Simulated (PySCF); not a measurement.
CH5ClF2Si2, SMILES Cl[Si@@]([SiH3])(CF)F. Heavy atoms are numbered as in [F:1][CH2:2][Si@:3]([F:4])([SiH3:5])[Cl:6]. Hydrogens are named by the atom that carries them.

Geometry: B3LYP-D3(BJ)/def2-SVP. The structure was generated by enumeration; whether it is a known compound was not checked. One conformer was computed; it need not be the lowest.

All values below come from PySCF with PBE/def2-TZVP.

ESP charges are fitted to the potential on shells at 1.4 to 2.0 van der Waals radii. Atomic charges (e), one atom of each kind:

| atom | IAO | ESP fit | Mulliken | Löwdin | meta-Löwdin |
|---|---|---|---|---|---|
| F1 | -0.31 | -0.16 | -0.20 | 0.10 | -0.30 |
| C2 (CH2) | -0.28 | -0.12 | -0.08 | -0.45 | -0.18 |
| Si3 | 1.06 | 0.35 | 0.54 | -0.25 | 0.95 |
| F4 | -0.51 | -0.20 | -0.27 | 0.02 | -0.47 |
| Si5 (SiH3) | 0.22 | 0.04 | -0.01 | 0.13 | 0.14 |
| Cl6 | -0.30 | -0.14 | -0.21 | 0.25 | -0.28 |
| H on C2 | 0.16 | 0.10 | 0.12 | 0.13 | 0.13 |
| H on Si5 | -0.07 | 0.01 | 0.01 | -0.02 | -0.04 |

Q: Give the Mayer and Wiberg (Löwdin basis) orders of the bonds. (Estimate from the structure and the level; the computed values follow.)

A: 
```
bond     Mayer  Wiberg
-------  -----  ------
F1–C2     0.99    1.65
C2–Si3    0.94    1.12
Si3–F4    1.14    1.71
Si3–Si5   0.93    1.09
Si3–Cl6   1.16    1.80
```
